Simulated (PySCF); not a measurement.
A ladder of Hamiltonians for Bh⁸⁹⁺ (bohrium, charge +89)

Occupied: 1s1/2, 2s1/2, 2p1/2, 2p3/2, 3s1/2, 3p1/2, 3p3/2. Hartree-Fock calculated with PySCF 2.14 in an even-tempered Gaussian basis (19 s from 18 bohr⁻², ratio 2.3; 17 p from 22 bohr⁻², ratio 2.3), Gaussian nucleus throughout. NR is non-relativistic, sf-X2C the spin-free one-electron X2C Hamiltonian, X2C adds the bare one-electron spin-orbit term, X2C-SNSO screens it by Boettger's factors, DC is four-component Dirac-Coulomb, and the Gaunt term is added at first order (total energies over the DC spinors, levels after relaxing the spinors in that mean field). QED terms are absent. Levels marked empty are virtual spinors of this ion; the basis has s and p functions only, so 3d, which can lie below the n = 4 levels, is absent.

```tsv
level (eV)	NR	sf-X2C	X2C	X2C-SNSO
1s1/2	-146641.1	-178879.7	-178664.6	-178674.5
2s1/2	-33000.3	-42563.6	-42499.1	-42501.9
2p1/2	-32373.5	-35036.9	-41724.0	-41534.3
2p3/2	-32373.5	-35036.9	-33015.9	-33050.3
3s1/2	-13683.9	-16627.9	-16609.2	-16610.1
3p1/2	-13409.0	-14481.1	-16262.7	-16213.9
3p3/2	-13409.0	-14481.1	-13916.0	-13925.8
4s1/2 (empty)	-7303.9	-8500.3	-8495.4	-8495.6
4p1/2 (empty)	-7192.4	-7680.4	-8358.2	-8340.0
4p3/2 (empty)	-7192.4	-7680.4	-7461.7	-7465.5
```

Where do the four-component calculations put these levels?

1s1/2: DC -179040.2, DC+Gaunt -178133.3; 2s1/2: DC -42571.4, DC+Gaunt -42451.3; 2p1/2: DC -41611.5, DC+Gaunt -41419.5; 2p3/2: DC -33089.7, DC+Gaunt -32985.6; 3s1/2: DC -16627.5, DC+Gaunt -16596.7; 3p1/2: DC -16234.8, DC+Gaunt -16187.0; 3p3/2: DC -13935.4, DC+Gaunt -13908.1; 4s1/2 (empty): DC -8501.9, DC+Gaunt -8489.8; 4p1/2 (empty): DC -8347.9, DC+Gaunt -8329.8; 4p3/2 (empty): DC -7468.9, DC+Gaunt -7458.4 (eV).

```
Hamiltonian  E (hartree)  E − E(DC) (hartree)  CPU seconds
         NR  -26115.5513            4767.2936         0.53
     sf-X2C  -30607.7494             275.0956         0.42
        X2C  -30863.1521              19.6929         0.42
   X2C-SNSO  -30851.5250              31.3200         0.42
         DC  -30882.8450               0.0000           22
   DC+Gaunt  -30822.1870              60.6580           36
```

Weight of the small component: 1s1/2 0.183, 2s1/2 0.0452, 2p1/2 0.0455, 2p3/2 0.0359, 3s1/2 0.0173, 3p1/2 0.0173, 3p3/2 0.0146, 4s1/2 0.00869, 4p1/2 0.00863, 4p3/2 0.00758.

Koopmans' value for the highest occupied level at DC+Gaunt: 13908.1 eV, against an ionisation energy of 13900 ± 300 eV (theoretical estimate listed by NIST; NIST Atomic Spectra Database, ionization energies); the former lacks relaxation, correlation, QED and recoil.

The whole ladder took 64 s of wall time on 1 thread of Neoverse-V2 (shared host), launched as `OMP_NUM_THREADS=1 python relrun2.py TASK.json OUT` (a driver that calls PySCF for each Hamiltonian).
